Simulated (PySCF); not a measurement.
The vertical singlet excitations below were computed for one of the candidates. Computed with TDDFT CAM-B3LYP/def2-SVPD, vertical, gas phase, core orbitals frozen in the response (PySCF 2.14.0, density-fitted response routines). Geometries: GFN2-xTB, one conformer each.

```tsv
state	E (eV)	f
S1	6.19	0.0078
S2	7.04	0.0057
S3	7.13	0.018
S4	7.20	0.092
S5	7.49	0.0086
S6	7.66	0.022
S7	7.72	0.030
S8	7.81	0.065
```

Triplets computed (Tamm–Dancoff): 5.81, 6.30, 6.74 eV.

Orbital energies (eV): HOMO-3 -11.19, HOMO-2 -10.59, HOMO-1 -9.07, HOMO -8.26, LUMO 1.01, LUMO+1 1.63, LUMO+2 1.85.

Problem. Which candidate is it? All have the formula C5H11OP.
A. `CC[P@@]1(=O)C[C@@H]1C`
B. `CP1CCOCC1`
C. `CC[C@@H]1CC[P@@H]1=O`

Solution. A. Its S1, at 6.19 eV, is the lowest among the candidates; the nearest of the others has S1 at 6.49 eV. S1 is HOMO→LUMO (72%). Löwdin shares by element: HOMO oxygen 34%, carbon 33% or more, phosphorus 19%; LUMO carbon 32% or more, hydrogen 10% or more (atoms not listed hold the other 58%). At the same level the other candidates give, for their lowest levels:
- `CP1CCOCC1`: 6.49 eV (f 0.088); 6.68 eV (f 0.086); 6.84 eV (f 0.001); 7.33 eV (f 0.024); 7.37 eV (f 0.159); T1 5.45 eV; HOMO -7.95, LUMO 1.44 eV
- `CC[C@@H]1CC[P@@H]1=O`: 7.10 eV (f 0.020); 7.13 eV (f 0.003); 7.46 eV (f 0.013); 7.49 eV (f 0.007); 7.66 eV (f 0.051); T1 6.68 eV; HOMO -9.06, LUMO 1.20 eV

Shape of the structure used: `[CH3:1][CH2:2][P@@:3]1(=[O:4])[CH2:5][C@@H:6]1[CH3:7]`: C1–C2–P3–O4 -60°.

Run times: 3 timed runs behind this (TDDFT CAM-B3LYP/def2-SVPD; inputs of 18 atoms) needed 53 s to 2.1 min of wall time each, on one thread of Arm Neoverse V1 (where recorded). Some hosts were shared with other jobs, which can slow a run.
